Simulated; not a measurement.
`C[SiH](C)[SiH2]F` + `O[SiH3]` → `F[SiH2]O[SiH3]` + `C[SiH2]C` at 400 K and 1 bar (cleavage of the Si–Si bond).

Isolated molecules relaxed with PBE0-D4/def2-TZVP; ΔE leaves out vibrations. CCSD(T)/CBS adds triple-zeta CCSD(T) − MP2 to the extrapolated MP2 energy (def2 sets, frozen cores). Each species was taken in one conformer, which may not be the lowest.

```csv
species,CCSD(T)/CBS energy (Eh),H − E (kJ/mol),S (J/(mol·K))
`C[SiH](C)[SiH2]F`,-759.55313,310.7,433.4
`O[SiH3]`,-366.69042,120.0,276.4
`F[SiH2]O[SiH3]`,-756.28164,162.5,380.9
`C[SiH2]C`,-370.01595,264.2,327.2
```

H − E and S are ideal-gas, rigid-rotor, harmonic terms from PBE0-D4/def2-TZVP, for one conformer and one mirror image of each species. 1 Eh = 2625.50 kJ/mol, R = 8.31446 J/(mol·K).

By hand: ΔE, ΔH, ΔS and ΔG.

ΔE = (-756.28164) + (-370.01595) − (-759.55313) − (-366.69042) = -0.05404 Eh = -141.9 kJ/mol. Δ(H − E) = 162.5 + 264.2 − 310.7 − 120.0 = -4.0, so ΔH = -145.9 kJ/mol. ΔS = 380.9 + 327.2 − 433.4 − 276.4 = -1.7 J/(mol·K). ΔG = -145.9 − 400 × (-1.7)/1000 = -145.2 kJ/mol.

By hand: the equilibrium constant, and the temperature at which ΔG would vanish if ΔH and ΔS stayed fixed.

log₁₀ K = −ΔG/(RT ln 10) = 19.0. ΔG = 0 at ΔH/ΔS = 85824 K, far beyond where these terms or the molecules hold.

The number of gas molecules stays the same, so ΔS is small and ΔH decides. A doubt of 5 kJ/mol in ΔE shifts log₁₀ K by 0.7 here. Other conformers and mirror images would add mixing entropy, several J/(mol·K) or more a flexible species. Modes under 60 cm⁻¹, often nearly free rotors, make the harmonic entropy too high. These are equilibria of isolated gas molecules and say nothing of rates. Largest T1 diagnostic: 0.011 (customary marks: 0.02 for closed shells, 0.045 for open ones).

Wall times of runs on species here (6 to 14 atoms): PBE0-D4/def2-TZVP relaxation (4 runs), 6 to 58 s each; PBE0-D4/def2-TZVP vibrational analysis (4 runs), 22 s to 6.3 min each. They ran on 2 to 4 threads of Arm Neoverse N1 (where recorded). Some hosts were shared with other jobs. The program was a development build.
